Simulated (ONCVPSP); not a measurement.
# Transferability test, ONCV potential for Be

* Element: Be (Z = 4)
* Generator: ONCVPSP 4.0.1
* Type: optimised norm-conserving Vanderbilt (ONCV)
* Functional: PBE
* Relativity: scalar-relativistic
* Frozen core: [He]
* Valence charge: 2
* Reference configuration: 2s2
* Partial waves: 2s: rc 2.15 bohr, ncon 3, nbas 7, qcut 2.5 1/bohr, 1 projector; p scattering state at 0.07 Ha: rc 2.30 bohr, ncon 4, nbas 7, qcut 3.2 1/bohr, 3 projectors, debl 0.5 Ha; d scattering state at 0.19 Ha: rc 1.90 bohr, ncon 3, nbas 8, qcut 4.4 1/bohr, 1 projector
* Local potential: polynomial inside 1.50 bohr (lpopt 5, dvloc0 0 Ha)
* Core correction: none

In the p channel the program set the typed energies aside and used 0.050, 0.550, 1.050 Ha.

Energies are relative to the spin-unpolarised reference configuration 2s2; without spin polarisation the order of configurations can differ from experiment. Not all tests gave a result: 1 of 4 tests not solved or not reliable.

| valence configuration | charge | ΔE all-electron (eV) | error AE − PS (meV) |
| --- | --- | --- | --- |
| 2s1 | +1 | 9.551 | +5.1 |
| 2s1.5 | +0.5 | 3.761 | +1.3 |
| 2s1 2p1 | 0 | 3.612 | -2.3 |

Levels in the configuration 2s1 2p1:

```tsv
level	all-electron (eV)	pseudo (eV)
2s	-6.165	-6.179
2p	-2.535	-2.547
```

Note: ghosts flagged at negative energy: p at -130.5 eV; no localised positive-energy state flagged. A true bound ghost makes a file unfit for plane-wave use.

The ONCVPSP run behind this took 2.3 s of wall time on one thread (processor not recorded).
